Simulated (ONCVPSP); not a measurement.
**Pseudopotential generation for germanium: ONCV, PBEsol, scalar-relativistic.**

ONCVPSP 4.0.1 was run on this input:

```
# ATOM AND REFERENCE CONFIGURATION
# atsym  z   nc   nv     iexc    psfile
  Ge 32.00    3    5  -116133      upf
#
#   n    l    f
    1    0    2.00
    2    0    2.00
    2    1    6.00
    3    0    2.00
    3    1    6.00
    3    2   10.00
    4    0    2.00
    4    1    2.00
#
# PSEUDOPOTENTIAL AND OPTIMIZATION
# lmax
    3
#
#   l,   rc,      ep,       ncon, nbas, qcut
    0    1.05    0.00    4    8   11.50
    1    1.00    0.00    3    6   17.00
    2    1.20    0.00    4    8   13.60
    3    1.25    0.17    3    8    8.40
#
# LOCAL POTENTIAL
# lloc, lpopt,  rc(5),   dvloc0
    4    3    0.65    0.00
#
# VANDERBILT-KLEINMAN-BYLANDER PROJECTORs
# l, nproj, debl
    0    2    1.90
    1    2    3.70
    2    2    3.80
    3    2    3.70
#
# MODEL CORE CHARGE
# icmod, fcfact, rcfact
    1    0.20    0.00
#
# LOG DERIVATIVE ANALYSIS
# epsh1, epsh2, depsh
   -8.00    5.00    0.04
#
# OUTPUT GRID
# rlmax, drl
    6.00    0.01
#
# TEST CONFIGURATIONS
# ncnf
    4
# nvcnf
#   n    l    f
    5
    3    0    2.00
    3    1    6.00
    3    2   10.00
    4    0    2.00
    4    1    1.00
#
    5
    3    0    2.00
    3    1    6.00
    3    2   10.00
    4    0    2.00
    4    1    0.00
#
    5
    3    0    2.00
    3    1    6.00
    3    2   10.00
    4    0    1.00
    4    1    0.00
#
    5
    3    0    2.00
    3    1    5.00
    3    2   10.00
    4    0    2.00
    4    1    2.00
#
```

Command:

```bash
oncvpsp.x < Ge.dat > Ge.out
```

Output (shortened: citation, most of the input echo, consistency checks and plot data are left out):

```
ONCVPSP  (Optimized Norm-Conservinng Vanderbilt PSeudopotential)
scalar-relativistic version 4.0.1

#   n    l    f        energy (Ha)
    1    0    2.00    -4.0247926E+02
    2    0    2.00    -5.0369946E+01
    2    1    6.00    -4.4028549E+01
    3    0    2.00    -6.1781554E+00
    3    1    6.00    -4.2418163E+00
    3    2   10.00    -1.0772108E+00
    4    0    2.00    -4.3157489E-01
    4    1    2.00    -1.4321623E-01

Reference configufation results
  iterations    26
  all-electron total energy (Ha)   -2.09729404D+03

Begin loop to  construct optimized pseudo wave functions
and semi-local pseudopoentials for all angular momenta

Calculating optimized projector #   1

 for l=   0

    Fraction of norm inside rc  0.949945
    Optimizing pswf for qcut=  11.51 a_B^-1,  ecut=  66.22 Ha
    Residual kinetic energy error=  5.74D-06 Ha

    Energy error per electron        Cutoff
         Ha          eV             Ha
         0.01000     0.27211       34.14
         0.00100     0.02721       47.51
         0.00010     0.00272       56.27
         0.00001     0.00027       64.28

Calculating optimized projector #   2

 for l=   0

    Fraction of norm inside rc  0.054236
    Optimizing pswf for qcut=  11.51 a_B^-1,  ecut=  66.22 Ha
    Residual kinetic energy error=  7.12D-06 Ha

    Energy error per electron        Cutoff
         Ha          eV             Ha
         0.01000     0.27211       15.10
         0.00100     0.02721       43.52
         0.00010     0.00272       55.23
         0.00001     0.00027       64.85

Calculating optimized projector #   1

 for l=   1

    Fraction of norm inside rc  0.902092
    Optimizing pswf for qcut=  17.00 a_B^-1,  ecut= 144.55 Ha
    Residual kinetic energy error=  8.55D-09 Ha

    Energy error per electron        Cutoff
         Ha          eV             Ha
         0.01000     0.27211       48.83
         0.00100     0.02721       61.62
         0.00010     0.00272       72.18
         0.00001     0.00027       81.57

Calculating optimized projector #   2

 for l=   1

    Fraction of norm inside rc  0.022315
    Optimizing pswf for qcut=  17.00 a_B^-1,  ecut= 144.55 Ha
    Residual kinetic energy error=  2.82D-10 Ha

    Energy error per electron        Cutoff
         Ha          eV             Ha
         0.01000     0.27211       32.25
         0.00100     0.02721       46.58
         0.00010     0.00272       59.05
         0.00001     0.00027       69.30

   Wellstate for l =  2  n =  5
     eigenvalue =   2.7228
     asymptotic potential =   3.2228
     half-point radius =  2.7973

Calculating optimized projector #   1

 for l=   2

    Fraction of norm inside rc  0.885546
    Optimizing pswf for qcut=  13.60 a_B^-1,  ecut=  92.52 Ha
    Residual kinetic energy error=  3.02D-06 Ha

    Energy error per electron        Cutoff
         Ha          eV             Ha
         0.01000     0.27211       64.14
         0.00100     0.02721       74.18
         0.00010     0.00272       82.23
         0.00001     0.00027       88.64

Calculating optimized projector #   2

 for l=   2

    Fraction of norm inside rc  0.081847
    Optimizing pswf for qcut=  13.60 a_B^-1,  ecut=  92.52 Ha
    Residual kinetic energy error=  1.20D-05 Ha

    Energy error per electron        Cutoff
         Ha          eV             Ha
         0.01000     0.27211       62.26
         0.00100     0.02721       74.79
         0.00010     0.00272       84.59
         0.00001     0.00027       95.43

   Wellstate for l =  3  n =  4
     eigenvalue =   0.1700
     asymptotic potential =   0.6700
     half-point radius = 16.3662

   Wellstate for l =  3  n =  5
     eigenvalue =   3.8700
     asymptotic potential =   4.3700
     half-point radius =  2.6384

Calculating optimized projector #   1

 for l=   3

    Fraction of norm inside rc  0.000015
    Optimizing pswf for qcut=   8.41 a_B^-1,  ecut=  35.35 Ha
    Residual kinetic energy error=  9.32D-09 Ha

    Energy error per electron        Cutoff
         Ha          eV             Ha
         0.01000     0.27211        0.35
         0.00100     0.02721        0.83
         0.00010     0.00272        2.14
         0.00001     0.00027        6.63

Calculating optimized projector #   2

 for l=   3

    Fraction of norm inside rc  0.144848
    Optimizing pswf for qcut=   8.41 a_B^-1,  ecut=  35.35 Ha
    Residual kinetic energy error=  1.20D-03 Ha

    Energy error per electron        Cutoff
         Ha          eV             Ha
         0.01000     0.27211       26.42
         0.00100     0.02721       36.04
         0.00010     0.00272       66.12
         0.00001     0.00027      191.10

Construct Vanderbilt / Kleinmman-Bylander projectors

B matrix Hermiticity error, ll=   0
   1   2    1.0149E-03

  Orthonormal projector coefficients  2.0211E+01  4.1791E+00

B matrix Hermiticity error, ll=   1
   1   2    4.8256E-04

  Orthonormal projector coefficients  7.3151E+00  1.7140E+00

B matrix Hermiticity error, ll=   2
   1   2   -5.0887E-04

  Orthonormal projector coefficients -8.6928E+00 -4.0699E+00

B matrix Hermiticity error, ll=   3
   1   2    1.2749E-06

  Orthonormal projector coefficients -1.2993E+01 -6.9151E+00

Model core correction analysis
  based on d2Exc/dn_idn_j

d2excae - all-electron derivatives

   -4.542287D-02   -4.267346D-02   -3.427356D-02   -2.111459D-03
   -1.027258D-03
   -4.270017D-02   -4.149711D-02   -3.365604D-02   -2.077928D-03
   -1.013104D-03
   -3.442524D-02   -3.380609D-02   -3.193406D-02   -1.998624D-03
   -8.642098D-04
   -2.530363D-03   -2.615279D-03   -2.697179D-03   -5.449971D-04
   -1.449204D-04
   -1.192282D-03   -1.228071D-03   -1.158103D-03   -1.966970D-04
   -6.235894D-05

d2excps - pseudofunction derivatives with no core correction

   -5.471712D-02   -4.562234D-02   -3.562407D-02   -3.214711D-03
   -1.326216D-03
   -4.565012D-02   -4.366206D-02   -3.637997D-02   -2.449933D-03
   -1.190335D-03
   -3.577560D-02   -3.652991D-02   -3.349010D-02   -1.839030D-03
   -8.633930D-04
   -3.634069D-03   -2.987224D-03   -2.537568D-03   -6.337571D-04
   -1.645857D-04
   -1.491254D-03   -1.405258D-03   -1.157253D-03   -2.163734D-04
   -7.026332D-05

rms 2nd derivative error    2.301210E-03

Polynomial model core charge

d2excps - pseudofunction derivatives with core correction

   -4.177784D-02   -4.055927D-02   -3.425524D-02   -2.109603D-03
   -1.078646D-03
   -4.058584D-02   -4.055676D-02   -3.532377D-02   -2.031488D-03
   -1.041904D-03
   -3.440663D-02   -3.547366D-02   -3.308845D-02   -1.727272D-03
   -8.127776D-04
   -2.528393D-03   -2.568758D-03   -2.425807D-03   -5.393443D-04
   -1.441825D-04
   -1.243608D-03   -1.256819D-03   -1.106637D-03   -1.959701D-04
   -6.321267D-05

rms 2nd derivative error    1.098543E-03

Pseudoatom total energy -286.843837

Diagnostic tests using Vanderbilt-Kleinman-Bylander pseudopotentials
  1 or more projectors used as specified by nproj input data

   l    rcore       rmatch      e in        delta e   norm test  slope test

   0   1.0555193   1.0875672  -6.1781554   0.0000145   1.0003082   1.0002864
   0   1.0555193   1.0875672  -0.4315749   0.0000170   1.0000723   1.0000574

   1   1.0001943   1.0305623  -4.2418163   0.0000152   1.0002590   1.0002816
   1   1.0001943   1.0305623  -0.1432162   0.0000160   1.0001437   1.0001095

   2   1.2039869   1.2405425  -1.0772108  -0.0000097   1.0001866   1.0002085
   2   1.2039869   1.2405425   2.7227892   0.0001087   1.0002638   1.0002638

   3   1.2554737   1.2935926   0.1700000  -0.0002311   1.0000595   1.0000595
   3   1.2554737   1.2935926   3.8700000   0.0000994   1.0002035   1.0002035

 Testing for bound ghosts
   n   l    E NL Schr. Eq   E Basis Diag.   E Cutoff

   1   0       -6.178141       -6.178138    237.15
   2   0       -0.431558       -0.263797    237.15

   2   1       -4.241801       -4.241766    155.65
   3   1       -0.143200        0.268937    155.65

   3   2       -1.077221       -1.076773    238.20

 Testing for highly-localized positive-energy ghosts
       l    <radius>/rc     E Basis Diag.   E Cutoff

Test configuration 0

   n   l     f        eae           eps        diff
   1   0  2.0000 -402.47925915
   2   0  2.0000  -50.36994596
   2   1  6.0000  -44.02854919
   3   0  2.0000   -6.17815540   -6.17814086    1.45D-05
   3   1  6.0000   -4.24181632   -4.24180109    1.52D-05
   3   2 10.0000   -1.07721084   -1.07722054   -9.70D-06
   4   0  2.0000   -0.43157489   -0.43155784    1.70D-05
   4   1  2.0000   -0.14321623   -0.14320021    1.60D-05

    Total energies and differences
      AE_ref= -2.09729404D+03  AE_tst= -2.09729404D+03  dif=  0.00D+00
      PS_ref= -2.86843837D+02  PS_tst= -2.86843837D+02  dif=  7.22D-12
      PSP excitation error= -7.22D-12

Test configuration 1

   n   l     f        eae           eps        diff
   1   0  2.0000 -402.81481964
   2   0  2.0000  -50.70273372
   2   1  6.0000  -44.36169648
   3   0  2.0000   -6.51055147   -6.51064246   -9.10D-05
   3   1  6.0000   -4.57423367   -4.57427090   -3.72D-05
   3   2 10.0000   -1.40889149   -1.40899684   -1.05D-04
   4   0  2.0000   -0.73106627   -0.73103538    3.09D-05
   4   1  1.0000   -0.41368296   -0.41365277    3.02D-05

    Total energies and differences
      AE_ref= -2.09729404D+03  AE_tst= -2.09702014D+03  dif=  2.74D-01
      PS_ref= -2.86843837D+02  PS_tst= -2.86569923D+02  dif=  2.74D-01
      PSP excitation error= -1.31D-05

Test configuration 2

   n   l     f        eae           eps        diff
   1   0  2.0000 -403.22436181
   2   0  2.0000  -51.10592045
   2   1  6.0000  -44.76566347
   3   0  2.0000   -6.91266269   -6.91313895   -4.76D-04
   3   1  6.0000   -4.97630339   -4.97653896   -2.36D-04
   3   2 10.0000   -1.80910453   -1.80943912   -3.35D-04
   4   0  2.0000   -1.07613442   -1.07609207    4.23D-05

    Total energies and differences
      AE_ref= -2.09729404D+03  AE_tst= -2.09645239D+03  dif=  8.42D-01
      PS_ref= -2.86843837D+02  PS_tst= -2.86002138D+02  dif=  8.42D-01
      PSP excitation error= -5.31D-05

Test configuration 3

   n   l     f        eae           eps        diff
   1   0  2.0000 -403.75293915
   2   0  2.0000  -51.62171909
   2   1  6.0000  -45.28256486
   3   0  2.0000   -7.42891696   -7.43128304   -2.37D-03
   3   1  6.0000   -5.49206982   -5.49334449   -1.27D-03
   3   2 10.0000   -2.31953567   -2.32071944   -1.18D-03
   4   0  1.0000   -1.48424128   -1.48427492   -3.36D-05

    Total energies and differences
      AE_ref= -2.09729404D+03  AE_tst= -2.09517392D+03  dif=  2.12D+00
      PS_ref= -2.86843837D+02  PS_tst= -2.84723533D+02  dif=  2.12D+00
      PSP excitation error= -1.83D-04

Test configuration 4

   n   l     f        eae           eps        diff
   1   0  2.0000 -403.47627082
   2   0  2.0000  -51.23901069
   2   1  6.0000  -44.91225844
   3   0  2.0000   -6.95083496   -6.96923260   -1.84D-02
   3   1  5.0000   -5.00627365   -5.01671626   -1.04D-02
   3   2 10.0000   -1.81081335   -1.80905329    1.76D-03
   4   0  2.0000   -0.83913244   -0.83982612   -6.94D-04
   4   1  2.0000   -0.48607097   -0.48620678   -1.36D-04

    Total energies and differences
      AE_ref= -2.09729404D+03  AE_tst= -2.09268229D+03  dif=  4.61D+00
      PS_ref= -2.86843837D+02  PS_tst= -2.82225171D+02  dif=  4.62D+00
      PSP excitation error= -6.92D-03
```

The run took about 4 s on one core of a shared server CPU.
